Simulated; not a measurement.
Two members of one family (Series BeMeX), computed with an electronic-structure code in the gas phase. The two geometries come from different levels. Binding counts from free atoms in the multiplicity of their measured ground term, without zero-point energy. A dash marks a value that wasn't run or was left out as unsound. The structures are stationary points that may keep the symmetry of their start.

First: BeMe(CF3) (singlet, charge 0, PBE0-D4/def2-SVP geometry).

```xyz
9

Be   -0.009   -0.066    0.022
C    -0.447   -1.527    0.686
H     0.416   -2.207    0.801
H    -1.191   -2.059    0.067
H    -0.894   -1.405    1.688
C     0.435    1.471   -0.664
F     1.296    2.160    0.117
F    -0.635    2.276   -0.847
F     1.030    1.357   -1.871
```

```csv
level,HOMO (eV),LUMO (eV),gap (eV),vertical IE (eV),vertical triplet (eV),binding per atom (eV)
PBE-D4/def2-TZVP,-7.30,-1.50,5.80,10.63,5.44,4.00
r2SCAN-D4/def2-TZVP,-7.63,-1.11,6.52,10.80,5.62,3.89
PBE0-D4/def2-SVP,-8.83,-0.67,8.15,–,–,3.94
PBE0-D4/def2-TZVP,-8.88,-0.66,8.22,11.17,5.97,3.88
BHLYP-D4/def2-TZVP,-10.38,0.09,10.47,–,–,3.68
```

Second: BeMe(SiH3) (singlet, charge 0, r2SCAN-D4/def2-TZVP geometry).

```xyz
9

Be    0.282   -0.013    0.009
C     1.956    0.004    0.067
H     2.381    0.822   -0.528
H     2.398   -0.922   -0.317
H     2.334    0.132    1.088
Si   -1.909   -0.010   -0.065
H    -2.513   -1.176    0.644
H    -2.435   -0.050   -1.462
H    -2.494    1.212    0.565
```

Estimate how these quantities change from the first to the second (second minus first).


| level | Δ HOMO (eV) | Δ LUMO (eV) | Δ gap (eV) | Δ vertical IE (eV) | Δ vertical triplet (eV) | Δ binding per atom (eV) |
| --- | --- | --- | --- | --- | --- | --- |
| PBE-D4/def2-TZVP | 0.79 | -0.21 | -1.00 | -1.05 | -1.20 | -0.77 |
| r2SCAN-D4/def2-TZVP | 0.87 | -0.30 | -1.17 | -1.16 | -1.38 | -0.65 |
| PBE0-D4/def2-SVP | 1.12 | -0.24 | -1.36 | – | – | -0.72 |
| PBE0-D4/def2-TZVP | 1.22 | -0.24 | -1.46 | -1.38 | -1.57 | -0.66 |
| BHLYP-D4/def2-TZVP | 1.66 | -0.15 | -1.81 | – | – | -0.49 |

Wall time of the runs with 9 atoms in the input: PBE0-D4/def2-SVP single point (2 runs), 0.6 to 1.4 s each; BHLYP-D4/def2-TZVP single point (2 runs), 2 to 2.5 s each; PBE-D4/def2-TZVP single point (6 runs), 1 to 7.5 s each; PBE0-D4/def2-TZVP single point (6 runs), 1.4 to 15 s each; PBE0-D4/def2-SVP relaxation, 4.2 s; r2SCAN-D4/def2-TZVP single point (6 runs), 2 to 29 s each; r2SCAN-D4/def2-TZVP relaxation, 8 s. They ran on 4 threads of Arm Neoverse V2 or Intel Xeon at 2.5 GHz. This isn't a like-for-like benchmark. The hosts were shared, and the program was a development build.
